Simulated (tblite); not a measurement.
Parent: `[CH2:1]=[CH:2][CH2:3][NH:4][SiH2:5][C:6]([CH3:7])=[O:8]` with C1–C2–C3–N4 2°, C2–C3–N4–Si5 -90°, C3–N4–Si5–C6 170°, N4–Si5–C6–C7 167°, C5H11NOSi.

Structures optimised with GFN2-xTB, isolated species. One conformer each, not checked by frequencies here.

```
coordinate of the parent    value
                   C1=C2  1.319 Å
                   C2–C3  1.504 Å
                   C3–N4  1.438 Å
                  N4–Si5  1.705 Å
                  Si5–C6  1.918 Å
                   C6–C7  1.503 Å
                   C6=O8  1.212 Å
                C1–C2–C3   125.5°
                C2–C3–N4   115.4°
               C3–N4–Si5   124.8°
               N4–Si5–C6   102.9°
               Si5–C6–C7   116.7°
               Si5–C6–O8   121.2°
                C7–C6–O8   122.1°
```

How does the shared frame change in `[CH3:1][C:2](=[O:3])[SiH2:4][NH:5][CH2:6]/[CH:7]=[CH:8]\[C:9]#[N:10]` with C1–C2–Si4–N5 164°, C2–Si4–N5–C6 173°, Si4–N5–C6–C7 -87°, N5–C6–C7–C8 127°, C6H10N2OSi? Atoms pair as C1 = C8, C2 = C7, C3 = C6, N4 = N5, Si5 = Si4, C6 = C2, C7 = C1, O8 = O3 (parent first).

```tsv
parent	relative	value in the relative	change
C1=C2	C8=C7	1.333 Å	+0.014
C2–C3	C7–C6	1.498 Å	-0.006
C3–N4	C6–N5	1.443 Å	+0.005
N4–Si5	N5–Si4	1.709 Å	+0.004
Si5–C6	Si4–C2	1.920 Å	+0.002
C6–C7	C2–C1	1.501 Å	-0.002
C6=O8	C2=O3	1.212 Å	0.000
C1–C2–C3	C8–C7–C6	124.7°	-0.8
C2–C3–N4	C7–C6–N5	111.8°	-3.6
C3–N4–Si5	C6–N5–Si4	124.9°	+0.1
N4–Si5–C6	N5–Si4–C2	101.2°	-1.7
Si5–C6–C7	Si4–C2–C1	117.2°	+0.5
Si5–C6–O8	Si4–C2–O3	120.7°	-0.5
C7–C6–O8	C1–C2–O3	122.2°	+0.1
```

Of the parent's bonds, C1–C2 changes most (+0.014 Å). Bonds of the relative outside the shared frame: C8–C9 1.409, C9≡N10 1.147 Å. Point group C1 → C1.

How does the shared frame change in `[CH2:1]=[CH:2][C@H:3]([CH3:4])[NH:5][SiH2:6][C:7]([CH3:8])=[O:9]` with C1–C2–C3–C4 -117°, C2–C3–N5–Si6 146°, C3–N5–Si6–C7 175°, N5–Si6–C7–C8 177°, C6H13NOSi? Atoms pair as C1 = C1, C2 = C2, C3 = C3, N4 = N5, Si5 = Si6, C6 = C7, C7 = C8, O8 = O9 (parent first).

| parent | relative | value in the relative | change |
| --- | --- | --- | --- |
| C1=C2 | C1=C2 | 1.319 Å | 0.000 |
| C2–C3 | C2–C3 | 1.503 Å | -0.001 |
| C3–N4 | C3–N5 | 1.449 Å | +0.011 |
| N4–Si5 | N5–Si6 | 1.700 Å | -0.005 |
| Si5–C6 | Si6–C7 | 1.917 Å | -0.001 |
| C6–C7 | C7–C8 | 1.503 Å | 0.000 |
| C6=O8 | C7=O9 | 1.212 Å | 0.000 |
| C1–C2–C3 | C1–C2–C3 | 124.6° | -0.9 |
| C2–C3–N4 | C2–C3–N5 | 108.7° | -6.7 |
| C3–N4–Si5 | C3–N5–Si6 | 129.8° | +5.0 |
| N4–Si5–C6 | N5–Si6–C7 | 101.7° | -1.2 |
| Si5–C6–C7 | Si6–C7–C8 | 116.7° | 0.0 |
| Si5–C6–O8 | Si6–C7–O9 | 121.2° | 0.0 |
| C7–C6–O8 | C8–C7–O9 | 122.0° | -0.1 |

Of the parent's bonds, C3–N4 changes most (+0.011 Å). Bonds of the relative outside the shared frame: C3–C4 1.525 Å. Point group C1 → C1.

How does the shared frame change in `[CH2:1]=[CH:2][C:3](=[O:4])[NH:5][SiH2:6][C:7]([CH3:8])=[O:9]` with C1–C2–C3–O4 3°, C2–C3–N5–Si6 180°, C3–N5–Si6–C7 180°, N5–Si6–C7–C8 176°, C5H9NO2Si? Atoms pair as C1 = C1, C2 = C2, C3 = C3, N4 = N5, Si5 = Si6, C6 = C7, C7 = C8, O8 = O9 (parent first).

```csv
parent,relative,value in the relative,change
C1=C2,C1=C2,1.325 Å,+0.006
C2–C3,C2–C3,1.475 Å,-0.029
C3–N4,C3–N5,1.351 Å,-0.087
N4–Si5,N5–Si6,1.742 Å,+0.037
Si5–C6,Si6–C7,1.928 Å,+0.010
C6–C7,C7–C8,1.502 Å,-0.001
C6=O8,C7=O9,1.212 Å,0.000
C1–C2–C3,C1–C2–C3,121.2°,-4.3
C2–C3–N4,C2–C3–N5,118.0°,+2.6
C3–N4–Si5,C3–N5–Si6,112.5°,-12.3
N4–Si5–C6,N5–Si6–C7,100.3°,-2.6
Si5–C6–C7,Si6–C7–C8,116.7°,0.0
Si5–C6–O8,Si6–C7–O9,121.1°,-0.1
C7–C6–O8,C8–C7–O9,122.2°,+0.1
```

Of the parent's bonds, C3–N4 changes most (-0.087 Å). Bonds of the relative outside the shared frame: C3=O4 1.222 Å.

How does the shared frame change in `[CH2:1]=[CH:2][CH2:3][NH:4][SiH2:5][C:6](=[O:7])[SiH3:8]` with C1–C2–C3–N4 124°, C2–C3–N4–Si5 22°, C3–N4–Si5–C6 -179°, N4–Si5–C6–O7 -175°, C4H11NOSi2? Atoms pair as C1 = C1, C2 = C2, C3 = C3, N4 = N4, Si5 = Si5, C6 = C6, O8 = O7 (parent first).

| parent | relative | value in the relative | change |
| --- | --- | --- | --- |
| C1=C2 | C1=C2 | 1.319 Å | 0.000 |
| C2–C3 | C2–C3 | 1.493 Å | -0.011 |
| C3–N4 | C3–N4 | 1.450 Å | +0.012 |
| N4–Si5 | N4–Si5 | 1.712 Å | +0.007 |
| Si5–C6 | Si5–C6 | 1.926 Å | +0.008 |
| C6=O8 | C6=O7 | 1.218 Å | +0.006 |
| C1–C2–C3 | C1–C2–C3 | 124.4° | -1.1 |
| C2–C3–N4 | C2–C3–N4 | 112.2° | -3.2 |
| C3–N4–Si5 | C3–N4–Si5 | 126.7° | +1.9 |
| N4–Si5–C6 | N4–Si5–C6 | 104.5° | +1.6 |
| Si5–C6–O8 | Si5–C6–O7 | 116.5° | -4.7 |

Of the parent's bonds, C2–C3 and C3–N4 change most and about equally (-0.011 to +0.012 Å). Bonds of the relative outside the shared frame: C6–Si8 1.930 Å. Point group C1 → C1.

These are computed values.

Time and hardware: 5 timed runs behind this (GFN2-xTB geometry optimisation; inputs of 18 to 22 atoms) needed 0.56 to 3.4 s of wall time each (median 2.3 s), on one thread of Arm Neoverse N1 or Arm Neoverse V2. The hosts were shared with other jobs, which can slow a run.
